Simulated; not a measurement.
All-electron atom: Br4+ in [Ar] 3d10 4s2 4p1. All-electron calculation, scalar-relativistic Kohn-Sham, TASK exchange with Perdew-Wang LDA correlation, spin-unpolarised, spherical densities, finite nucleus; meta-GGA in the generalised Kohn-Sham scheme; Fermi nuclear charge, rms radius 4.1629 fm. Program: a radial shooting solver on a logarithmic mesh with Libxc functionals.

Unscreened Slater integrals over Kohn-Sham orbitals (hartree).

| integral | value |
|---|---|
| F0(4p,4p) | 0.53771 |
| F2(4p,4p) | 0.28719 |
| F0(4p,4s) | 0.56308 |
| G1(4p,4s) | 0.38386 |
| F0(4p,3d) | 0.69033 |
| F2(4p,3d) | 0.15963 |
| G1(4p,3d) | 0.056261 |
| G3(4p,3d) | 0.052255 |
| F0(4p,3p) | 0.69278 |
| F2(4p,3p) | 0.15403 |
| G0(4p,3p) | 0.040785 |
| G2(4p,3p) | 0.047419 |
| F0(4s,4s) | 0.59350 |
| F0(4s,3d) | 0.75178 |
| G2(4s,3d) | 0.068977 |
| F0(4s,3p) | 0.75483 |
| G1(4s,3p) | 0.056446 |
| F0(3d,3d) | 1.5714 |
| F2(3d,3d) | 0.75379 |
| F4(3d,3d) | 0.47456 |
| F0(3d,3p) | 1.5788 |
| F2(3d,3p) | 0.75871 |
| G1(3d,3p) | 0.91614 |
| G3(3d,3p) | 0.56890 |
| F0(3p,3p) | 1.6022 |
| F2(3p,3p) | 0.80307 |

Derived for the open shells (J is the average intra-shell exchange parameter used in DFT+U). 4p: J = F2/5 = 0.05744 hartree.

Timing: the calculation behind this took 0.1 s of wall time on one thread (processor not recorded).
